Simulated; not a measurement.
Reactions of FGaH$_{2}$Zn (`[F][Zn][GaH2]`).

Computed with an electronic-structure code on PBE0-D4/def2-TZVP structures; ΔE is electronic, products minus reactants. CCSD(T)/CBS adds triple-zeta CCSD(T) − MP2 to the extrapolated MP2 energy (def2 sets, frozen cores). This one scheme is used for every species. DFT in def2-TZVPP. For Br, Ga outer-core shells are correlated without core-valence functions, which leaves a few kJ/mol of doubt a bond. Scalar relativity is left out up to krypton. Each species was taken in one conformer, which may not be the lowest. Close contacts that the SMILES don't draw, and that count in the energies: Ga···O 2.32 Å in `C[CH](O)[GaH2]`.

```
                                                                   reaction  CCSD(T)/CBS(def2) (kJ/mol)
                      `[F][Zn][GaH2]` + `CCl` → `[F][Zn][CH2]Cl` + `[GaH3]`                          84
                          `[F][Zn][GaH2]` + H₂O → `[OH][GaH2]` + `[F][ZnH]`                           ?
                         `[F][Zn][GaH2]` + PH₃ → `[PH2][GaH2]` + `[F][ZnH]`                           6
                `[F][Zn][GaH2]` + `O[SiH3]` → `[F][Zn][O][SiH3]` + `[GaH3]`                          15
                `[F][Zn][GaH2]` + `NB1CS1` → `[GaH2][NH]B1CS1` + `[F][ZnH]`                          -3
           `[F][Zn][GaH2]` + `CC(O)CF` → `F[CH2][Zn][F]` + `C[CH](O)[GaH2]`                           ?
`[F][Zn][GaH2]` + `O=C(O)C[SiH3]` → `O=[C](O)[GaH2]` + `[F][Zn][CH2][SiH3]`                          48
                   `[F][Zn][GaH2]` + `[GaH3]` → `[GaH2][GaH2]` + `[F][ZnH]`                          13
                         `[F][Zn][GaH2]` + `BO` → `B[O][GaH2]` + `[F][ZnH]`                           ?
            `[F][Zn][GaH2]` + `N=C(N)Br` → `N=[C](N)[GaH2]` + `[F][Zn][Br]`                        -126
```

Task: Fill in the missing values. (Best estimate.)

Result: The calculation gave: `[F][Zn][GaH2]` + H₂O → `[OH][GaH2]` + `[F][ZnH]`: -12.1 kJ/mol; `[F][Zn][GaH2]` + `CC(O)CF` → `F[CH2][Zn][F]` + `C[CH](O)[GaH2]`: +113.8 kJ/mol; `[F][Zn][GaH2]` + `BO` → `B[O][GaH2]` + `[F][ZnH]`: -4.9 kJ/mol.

Largest T1 diagnostic: 0.018, for `[F][ZnH]`.

Wall times of runs on species here (3 to 12 atoms): PBE0-D4/def2-TZVPP single point (25 runs), 0.2 to 5.5 s each on 2 to 4 threads; PBE0-D4/def2-TZVP relaxation (25 runs), 0.8 s to 2 min each on 2 to 4 threads, plus one NVIDIA H100 GPU for 2 of the runs; CCSD(T)/def2-TZVPP single point (18 runs), 0.3 s to 2.3 min each on 2 to 4 threads, plus one NVIDIA H100 GPU for 2 of the runs; PBE0-D4/def2-TZVP vibrational analysis (23 runs), 0.8 s to 2.7 min each on 2 to 4 threads, plus one NVIDIA H100 GPU for 2 of the runs. They ran on various AMD EPYC, Arm Neoverse and Intel Xeon processors (where recorded). Some hosts and some GPUs were shared with other jobs. The program was a development build.
